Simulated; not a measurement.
Species: Ag4+. Configuration: [Ar] 3d10 4s1.75 4p6 4d7.25 (fractional occupations, a model configuration).

Calculated with a radial shooting solver on a logarithmic mesh with Libxc functionals: Dirac Kohn-Sham, PBEsol, spin-unpolarised, spherical densities, finite nucleus; open shells fill j = l - 1/2 first; Fermi nuclear charge, rms radius 4.5454 fm.

Energy parts (eV):
total: -144477.847
kinetic: 151190.644
electron-nucleus: -347992.461
Hartree: 56267.746
exchange-correlation: -3943.776

Orbitals (lengths in bohr, moments of r in powers of bohr; r(max) is where P^2 peaks):
| orbital | occ. | eigenvalue (eV) | r(max) | <r^2> |
|---|---|---|---|---|
| 1s1/2 | 2 | -25359.38 | 0.02016 | 0.001309 |
| 2s1/2 | 2 | -3783.646 | 0.1141 | 0.02142 |
| 2p1/2 | 2 | -3520.946 | 0.08820 | 0.01600 |
| 2p3/2 | 4 | -3345.771 | 0.09246 | 0.01733 |
| 3s1/2 | 2 | -741.3447 | 0.3329 | 0.1554 |
| 3p1/2 | 2 | -636.8364 | 0.3193 | 0.1508 |
| 3p3/2 | 4 | -605.8962 | 0.3292 | 0.1599 |
| 3d3/2 | 4 | -420.7260 | 0.2720 | 0.1408 |
| 3d5/2 | 6 | -414.4897 | 0.2748 | 0.1435 |
| 4s1/2 | 1.75 | -151.4671 | 0.8188 | 0.9157 |
| 4p1/2 | 2 | -118.0168 | 0.8534 | 1.044 |
| 4p3/2 | 4 | -112.6522 | 0.8774 | 1.105 |
| 4d3/2 | 4 | -60.5958 | 0.9897 | 1.654 |
| 4d5/2 | 3.25 | -59.8649 | 0.9988 | 1.685 |

The highest occupied level is 4d5/2 at -59.865 eV. Summed over all electrons, <r^2> = 23.03 bohr^2, which gives a Langevin (diamagnetic) susceptibility term of -18.2 x 10^-6 cm^3/mol. The density falls to 0.001 e/bohr^3 at r = 2.89 bohr. The electron density at the nucleus is 1.454e+05 e/bohr^3.

Cost: the run behind this took 0.14 s (wall time) on one thread (processor not recorded).
